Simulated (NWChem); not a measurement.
|  | SMILES | formula | geometry optimised at |
|---|---|---|---|
| A | [O]=[Ta]([OH])([OH])[OH] | TaH3O4 | PBE0/def2-SVP |
| B | [NH2][Sn][SiH3] | SnSiNH5, singlet | PBE-D3(BJ)/def2-SVP |
| C | O[SiH2]O | SiH4O2 | PBE0/def2-SVP |
| D | [NH2][Al]([Cl])[Cl] | AlNH2Cl2 | PBE0/def2-SVP |

Problem. Rank by dipole moment, lowest first, as NWChem gives it at MPW1K/def2-SVP; def2 core potentials past Kr. Flexible species stand in one conformer each, which need not be the lowest.

Solution. A (0.18 D), C (0.97 D), B (1.72 D), D (2.63 D)
